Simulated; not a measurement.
Someone proposes this structure and relaxes it. O4W, start arrangement: trapezoid, atoms in the order O-W-O-O-O.

```xyz
5

O     -1.7002    -0.5917     0.0000
W     -0.8501     0.8875     0.0000
O      0.0000    -0.5917     0.0000
O      0.8501     0.8875     0.0000
O      1.7002    -0.5917     0.0000
```
Charge 0, spin multiplicity 1.

The numbers are results of PBE0-D3(BJ)/def2-TZVP with def2 ECPs, restricted, not measurements.

After 11 energy evaluations the energy has fallen by 148.1 kcal/mol and the atoms rearrange to a network that is planar, 6 bonds (1 O with 1 neighbour, 2 O with 2 neighbours, 1 O with 3 neighbours, 1 W with 4 neighbours). Against the start: Newly counted as bonds: W2–O5 (2.95 → 2.52 Å), O3–O5 (1.70 → 1.39 Å), O4–O5 (1.71 → 1.40 Å). The end point (Cs): minimum.

Final geometry:
Distances (Å): O1–W2 1.689, W2–O3 1.867, W2–O4 1.990, W2–O5 2.517, O3–O5 1.391, O4–O5 1.400; angles (°): O1–W2–O3 85.7, O1–W2–O4 152.3, O1–W2–O5 118.6, O3–W2–O4 66.6, O3–W2–O5 33.0, O4–W2–O5 33.7, W2–O3–O5 100.2, W2–O4–O5 94.3, W2–O5–O3 46.9, W2–O5–O4 52.0, O3–O5–O4 98.9.

Another start of this set ends 118.1 kcal/mol lower at this level (three-dimensional, 5 bonds (2 O with 1 neighbour, 2 O with 2 neighbours, 1 W with 4 neighbours); C2v). Spin–orbit coupling is left out, which matters for heavy atoms. The multiplicity was held at 1; other spin states were not compared, and one may lie lower. Bonds are judged by distance (1.2 times the sum of covalent radii, 1.32 for bridging hydrogen, 1.5 where pieces are held stiffly). W2–O5, the diagonal of the flat W2–O3–O5–O4 ring, is counted on distance alone and is much longer than the other W–O bonds.
